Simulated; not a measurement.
Initial-state core-level shifts of the americium ion Am+ when its valence configuration changes from [Rn] 5f7 7s1. All-electron calculation, Dirac Kohn-Sham, PBE, spin-unpolarised, spherical densities, point nucleus; open shells are shared between the two j in proportion to 2j + 1. Program: a radial shooting solver on a logarithmic mesh with Libxc functionals. Shifts are changes of the shell-averaged eigenvalues in eV (positive: less bound).

| valence | 3d | 4s | 5d | 6s |
|---|---|---|---|---|
| 5f7 7p1 | -1.398 | -1.402 | -1.415 | -1.467 |
| 5f7 6d1 | +0.942 | +0.937 | +0.984 | +1.073 |
| 5f8 | +4.748 | +4.747 | +4.595 | +3.748 |
| 5f6.5 7s1 7p0.5 | -3.681 | -3.673 | -3.537 | -2.962 |
| 5f7.5 7s0.5 | +2.602 | +2.599 | +2.503 | +2.023 |
| 5f6 7p2 | -9.013 | -8.991 | -8.667 | -7.411 |
| 5f6 6d2 | -3.713 | -3.704 | -3.309 | -1.926 |
| 5f5.5 6d2.5 | -6.269 | -6.245 | -5.614 | -3.470 |
| 5f6 7s2 | -6.219 | -6.193 | -5.867 | -4.578 |

Run times: 10 timed runs behind this took 0.29 to 0.34 s of wall time each (median 0.32 s), on one thread (processor not recorded).
